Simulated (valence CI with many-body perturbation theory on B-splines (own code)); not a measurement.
A CI+MBPT run for Rn⁶⁵⁺

Computed by valence CI with perturbative core correlation (CI+MBPT): three valence electrons over a frozen Dirac-Fock core [Ar], a basis of 6 s, 6 p, 5 d, 5 f, 1 g functions for each j, with the one-electron correlation potential Σ1 (screened to all orders), the two-electron term Σ2, the three-electron term Σ3, Breit, model QED; selected single and double excitations, second order for the rest, scaled by the run's own slope (own B-spline code, finite nucleus).

Command, and the settings that its task file holds:

```sh
python run_cv.py task.json out
```

```
atom Rn  Z=86  mass_number=222  rms_radius_fm=5.6915
core [Ar]
valence 3d3
avg = 1
basis = S
breit = 1
cap = 10000
capref = 1200
cscale = 1
de = 0.0
dress = 0
eps = 2e-08
extrap = 1
h = 0.27
hh = 1
l2 = 3
lcore = 6
maxit = 60
n2 = 5
natural = 1
nlev = 20
nno = [3, 3, 3, 3, 1]
nroot = 26
nsp = [3, 3, 2, 2, 0]
pt2 = 1
qed = 1
rpa = 1
s1 = 1
s2 = 1
s3 = 1
screen = 1
tol = 0.03
whole = 1
```

It took 15 s on 1 thread of Arm Neoverse V1, on a shared host.

Log. The first blocks belong to the next ion, which gives the ionisation energy. Fields: 2J, parity (1 odd), roots, reference size, generating configurations, candidates as configurations/state functions, variational space P, stored matrix elements, Davidson steps; e2 is the range of second-order energies in hartree. The first line gives the box (bohr), its intervals, the orbitals and the steps of their self-consistent field. Window is the range of levels sought, series limit the energy at which the first omitted orbital would enter, core excitation an estimate of the first excitation out of the core, left out the lowest levels not solved, and shifts from estimates the range by which levels moved from their first estimate, all in cm⁻¹.

```
rmax 1.7 intervals 55 orbitals 40 references ['3d3', '3d2 4s', '3d2 4p'] scf 2 t 0.7
2J=4 par=0 roots 2 ref 42 generators 2 cand 293/293 P 318/318 nnz 0 it 0
2J=4 par=0 roots 2 ref 42 generators 3 cand 17/17 P 332/332 nnz 0 it 0
   second order: generators 3 cand 3/3 e2 -0.00000 -0.00000
2J=0 par=0 roots 2 ref 17 generators 2 cand 108/108 P 121/121 nnz 0 it 0
2J=0 par=0 roots 2 ref 17 generators 2 cand 4/4 P 124/124 nnz 0 it 0
   second order: generators 2 cand 1/1 e2 -0.00000 -0.00000
reference levels 431, estimated 16, window 2292632 1/cm; series limit 39658779, core excitation 2865790
2J=3 par=0 roots 3 ref 31 generators 3 cand 220/443 P 681/1695 nnz 0 it 1
2J=3 par=0 roots 3 ref 31 generators 3 cand 130/254 P 739/1832 nnz 0 it 2
   second order: generators 4 cand 72/117 e2 -0.00000 -0.00000
2J=5 par=0 roots 3 ref 33 generators 3 cand 224/515 P 662/1913 nnz 0 it 1
2J=5 par=0 roots 3 ref 33 generators 3 cand 155/354 P 740/2122 nnz 0 it 2
   second order: generators 4 cand 453/1092 e2 -0.00000 -0.00000
2J=9 par=0 roots 2 ref 18 generators 3 cand 207/410 P 543/1394 nnz 0 it 1
2J=9 par=0 roots 2 ref 18 generators 3 cand 122/221 P 600/1521 nnz 0 it 2
   second order: generators 3 cand 65/94 e2 -0.00000 -0.00000
2J=7 par=0 roots 3 ref 25 generators 2 cand 210/475 P 663/1845 nnz 0 it 1
2J=7 par=0 roots 3 ref 25 generators 2 cand 105/236 P 722/2002 nnz 0 it 2
   second order: generators 2 cand 46/79 e2 -0.00000 -0.00000
2J=1 par=0 roots 2 ref 19 generators 2 cand 170/250 P 633/1011 nnz 0 it 0
2J=1 par=0 roots 2 ref 19 generators 2 cand 87/116 P 670/1071 nnz 0 it 0
   second order: generators 2 cand 50/56 e2 -0.00000 -0.00000
2J=11 par=0 roots 1 ref 6 generators 1 cand 166/266 P 381/858 nnz 0 it 0
2J=11 par=0 roots 1 ref 6 generators 1 cand 121/185 P 425/938 nnz 0 it 0
   second order: generators 1 cand 77/105 e2 -0.00000 -0.00000
left out: unestimated 3592617, estimated 2575356, shifts from estimates -0 to 0
operators 1.1
```

The Davidson iterations converged. The settings are bad on purpose, so the numbers may not be properties of the ion.

No measured spectrum was set against this ion. As an estimate, large intervals hold to a few tenths of a per cent, small ones and those within an open d or f shell to about a per cent. The list stops below the first excitations out of the core. Only levels of the ground parity were solved; by the run's estimate the other parity begins above the list, which can be wrong where configurations are misplaced.

- Valence energy: -840.6534 hartree
- Ionisation energy: 7448.9 eV (NIST: 7450 ± 30 eV (theoretical))
- Reference configurations for the orbitals: 3d3, 3d2 4s, 3d2 4p
- Radial orbitals: 40
- Box radius: 1.736 bohr
- Largest variational space: 2122
- Lowest levels: (3d3/2^3) J=3/2 0.00, (3d3/2^2 3d5/2) J=5/2 [a] 139.98, (3d3/2^2 3d5/2) J=3/2 147.29, (3d3/2^2 3d5/2) J=9/2 151.06, (3d3/2^2 3d5/2) J=7/2 152.19, (3d3/2^2 3d5/2) J=1/2 153.89, (3d3/2^2 3d5/2) J=5/2 [b] 183.90 eV

Levels are named by their leading jj configuration (3d3/2^4 stands for four electrons in 3d with j = 3/2), which in mixed levels can hold well under half, so a name can repeat and another be missing. Letters in brackets count levels of one name in rising energy.
